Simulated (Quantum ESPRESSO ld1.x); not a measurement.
Problem. The aim is the uranium ion U2+ in [Rn] 5f4. What will ld1.x (Quantum ESPRESSO 7.5) do with this input?

```
 &input
    zed=92.0,
    iswitch=1,
    rel=1,
    dft='PW',
    config='[Rn] 5f4',
    verbosity='high',
    tr2=1e-30,
    prefix='ld1',
    max_out_wfc=37,
    file_charge='ld1.rho',
 /
```

Solution. Usable despite the warning. The threshold lies below the rounding noise, so the cycle runs to its limit and warns, but the energy differs from the sound run by less than 1e-5 hartree.

Output (excerpt):

```
     Program LD1 v.7.5 starts

     Message from routine scf:
     warning: convergence not achieved
     --------------------------- All-electron run ----------------------------

     scalar relativistic calculation

     atomic number is 92.00
     dft =PW   lsd =0 sic =0 latt =0  beta=0.20 tr2=1.0E-30
     Exchange-correlation= PW
                           (   1   4   0   0   0   0   0)
     mesh =2141 r(mesh) =  99.30654 a.u. xmin = -8.00 dx = 0.00800
     1 Ry =  13.60569312 eV, c = 137.03599908

     n l     nl                  e(Ry)          e(Ha)          e(eV)
     1 0     1S 1( 2.00)   -8528.332901401   -4264.166450700-116033.8803072
     2 0     2S 1( 2.00)   -1595.202161505    -797.601080752 -21703.8310786
     2 1     2P 1( 6.00)   -1324.995731702    -662.497865851 -18027.4853148
     3 0     3S 1( 2.00)    -403.202296251    -201.601148125  -5485.8467093
     3 1     3P 1( 6.00)    -328.245388118    -164.122694059  -4466.0060198
     4 0     4S 1( 2.00)    -103.160857143     -51.580428572  -1403.5749646
     4 1     4P 1( 6.00)     -78.686218070     -39.343109035  -1070.5805361
     3 2     3D 1(10.00)    -263.354520356    -131.677260178  -3583.1207865
     5 0     5S 1( 2.00)     -23.454780125     -11.727390062   -319.1185406
     5 1     5P 1( 6.00)     -15.874419410      -7.937209705   -215.9824790
     4 2     4D 1(10.00)     -54.119269764     -27.059634882   -736.3301765
     6 0     6S 1( 2.00)      -4.294072951      -2.147036475    -58.4238388
     5 2     5D 1(10.00)      -7.940036854      -3.970018427   -108.0297048
     4 3     4F 1(14.00)     -28.057401620     -14.028700810   -381.7403963
     6 1     6P 1( 6.00)      -2.519524512      -1.259762256    -34.2798773
     5 3     5F 1( 4.00)      -0.999190636      -0.499595318    -13.5946812

     final scf error:  3.4E-18 reached in 201 iterations

     Etot =  -55928.884257 Ry,  -27964.442128 Ha, -760951.235907 eV

     Ekin =   65846.592474 Ry,   32923.296237 Ha,  895888.530397 eV
     Encl = -141620.829896 Ry,  -70810.414948 Ha,-1926849.551394 eV
     Eh   =   20761.199337 Ry,   10380.599668 Ha,  282470.507038 eV
     Exc  =    -915.846171 Ry,    -457.923085 Ha,  -12460.721948 eV
```

Run on one thread of a shared host, so times are rough (Intel(R) Xeon(R) Processor @ 2.60GHz): 1.3 s of CPU time, 1.3 s wall, 201 iterations on 2141 mesh points.
